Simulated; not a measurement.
Species: neutral beryllium. Configuration: [He] 2s2. All-electron calculation, scalar-relativistic Kohn-Sham, LDA (Slater exchange, Perdew-Wang correlation), spin-unpolarised, spherical densities, point nucleus. Program: a radial shooting solver on a logarithmic mesh with Libxc functionals.

Radial electron density D(r) = 4 pi r^2 rho(r):

```
   r/bohr * D(r) (the largest magnitude, 3.92, reaches the edge; | marks zero)
  0.02899 |   *
  0.03216 |    *
  0.03569 |     *
   0.0396 |      *
  0.04394 |       *
  0.04875 |         *
   0.0541 |           *
  0.06003 |             *
  0.06714 |               *
   0.0745 |                  *
  0.08266 |                     *
  0.09172 |                        *
   0.1018 |                           *
   0.1129 |                               *
   0.1253 |                                   *
    0.139 |                                       *
   0.1543 |                                          *
   0.1712 |                                              *
     0.19 |                                                 *
   0.2125 |                                                    *
   0.2358 |                                                     *
   0.2616 |                                                      *
   0.2903 |                                                      *
   0.3221 |                                                    *
   0.3574 |                                                 *
   0.3965 |                                             *
     0.44 |                                         *
   0.4882 |                                   *
   0.5417 |                             *
   0.6059 |                       *
   0.6724 |                  *
    0.746 |             *
   0.8278 |          *
   0.9185 |        *
    1.019 |      *
    1.131 |      *
    1.255 |       *
    1.392 |        *
    1.545 |         *
    1.714 |          *
    1.918 |          *
    2.128 |          *
    2.361 |          *
     2.62 |         *
    2.907 |       *
    3.225 |      *
    3.579 |    *
    3.971 |   *
    4.406 | *
    4.889 |*
    5.469 |*
    6.068 *
    6.733 *
    7.471 *
     8.29 *
    9.198 *
```

D(r) has 2 maxima, at r = 0.266, 2.03 bohr, and minima at 1.10 bohr, inside which lie 2.06 electrons.

Timing: the run behind this took 0.02 s on one thread (processor not recorded).
